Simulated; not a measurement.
All-electron atom: Pu8+ in [Hg] 5f3 6p2.5 7p0.5 (fractional occupations, a model configuration).

Calculated with a radial shooting solver on a logarithmic mesh with Libxc functionals: Dirac Kohn-Sham, LDA (Slater exchange, Perdew-Wang correlation), spin-unpolarised, spherical densities, finite nucleus; open shells fill j = l - 1/2 first; Fermi nuclear charge, rms radius 5.8948 fm.

Energy parts (eV):
part                       energy
total                  -806528.51
kinetic                 997602.52
electron-nucleus      -2081519.63
Hartree                 290425.06
exchange-correlation    -13036.46

Orbitals (lengths in bohr, moments of r in powers of bohr; r(max) is where P^2 peaks):
orbital  occ.  eigenvalue (eV)    r(max)      <r^2>  small-component weight
1s1/2       2        -121894.4  0.007824  0.0002469                1.34e-01
2s1/2       2        -23047.22   0.04703   0.003622                3.17e-02
2p1/2       2        -22277.68   0.03332   0.002479                3.19e-02
2p3/2       4        -18021.32   0.04252   0.003641                2.67e-02
3s1/2       2        -5942.191    0.1328    0.02344                1.09e-02
3p1/2       2        -5584.645    0.1227    0.02098                1.09e-02
3p3/2       4        -4598.547    0.1409    0.02707                9.36e-03
3d3/2       4        -4023.828    0.1081    0.02025                9.25e-03
3d5/2       6        -3825.938    0.1129    0.02186                8.88e-03
4s1/2       2        -1614.973    0.2952     0.1082                3.99e-03
4p1/2       2        -1451.565    0.2907     0.1074                3.90e-03
4p3/2       4        -1191.270    0.3260     0.1346                3.31e-03
4d3/2       4        -928.8476    0.3132     0.1331                3.10e-03
4d5/2       6        -881.2554    0.3233     0.1416                2.96e-03
4f5/2       6        -535.7158    0.2731     0.1333                2.62e-03
4f7/2       8        -523.0674    0.2774     0.1374                2.56e-03
5s1/2       2        -447.5758    0.6089     0.4556                1.33e-03
5p1/2       2        -382.5122    0.6244     0.4909                1.23e-03
5p3/2       4        -318.2698    0.6964     0.6126                1.03e-03
5d3/2       4        -221.8138    0.7466     0.7534                8.35e-04
5d5/2       6        -212.0462    0.7696     0.8015                7.91e-04
6s1/2       2        -150.2731     1.251      1.924                3.83e-04
6p1/2       2        -128.6554     1.335      2.228                3.34e-04
6p3/2     0.5        -114.2754     1.484      2.723                2.83e-04
5f5/2       3        -107.0220    0.9318      1.403                4.62e-04
5f7/2       0        -105.5218    0.9462      1.444                4.50e-04
6d3/2       0         -84.6616     1.740      3.815                2.11e-04
6d5/2       0         -82.6528     1.786      4.001                2.03e-04
7s1/2       0         -73.0481     2.416      6.573                1.46e-04
7p1/2     0.5         -64.7728     2.614      7.651                1.31e-04
7p3/2       0         -59.8079     2.841      8.885                1.18e-04

The highest occupied level is 7p1/2 at -64.773 eV. The configuration is held as typed, so some empty levels lie below it. The electron density at the nucleus is 7.214e+06 e/bohr^3.

Time and hardware: the calculation behind this took 0.22 s of wall time on one thread (processor not recorded).
